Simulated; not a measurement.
Reactions of `CNB(O)F`.

Program: an electronic-structure code. Geometries: PBE0-D4/def2-TZVP. ΔE: electronic, gas phase. CBS: MP2 limit from def2 TZ/QZ plus the TZ coupled-cluster correction, frozen cores. This one scheme is used for every species. DFT in def2-TZVPP. For Ga, Ge outer-core shells are correlated without core-valence functions, which leaves a few kJ/mol of doubt a bond. Scalar relativity is left out up to krypton. Each species was taken in one conformer, which may not be the lowest.

| reaction | ωB97M-V (kJ/mol) | B2PLYP (kJ/mol) | HF/CBS(def2) (kJ/mol) | PBE0-D4 (kJ/mol) | CCSD(T)/CBS(def2) (kJ/mol) |
| --- | --- | --- | --- | --- | --- |
| `CNB(O)F` + `[GeH3][C]1=CO1` → `OB(F)C1=CO1` + `C[NH][GeH3]` | 65 | 63 | 70 | 63 | 70 |
| `CNB(O)F` + `[SiH3]S` → `OB(F)[SiH2]S` + CH₃NH₂ | 123 | 124 | 139 | 116 | 121 |
| `CNB(O)F` + `O[SiH3]` → `OB(F)O[SiH3]` + CH₃NH₂ | -28 | -29 | -41 | -25 | -28 |
| `CNB(O)F` + `[NH2][Ga]([NH2])[OH]` → `C[O][Ga]([NH2])[NH2]` + `NB(O)F` | 24 | 23 | 19 | 24 | 26 |
| `CNB(O)F` + NH₃ → `CNB(N)O` + H–F | 61 | 64 | 75 | 57 | 56 |

Largest T1 diagnostic: 0.022, for `OB(F)C1=CO1`.

Wall-clock times of runs on species here (2 to 12 atoms): PBE0-D4/def2-TZVPP single point (15 runs), 0.15 to 12 s each; CCSD(T)/def2-TZVPP single point (15 runs), 0.25 s to 7.4 min each. They ran on 2 to 4 threads of various AMD EPYC, Arm Neoverse and Intel Xeon processors (where recorded). Some hosts were shared with other jobs. The program was a development build.
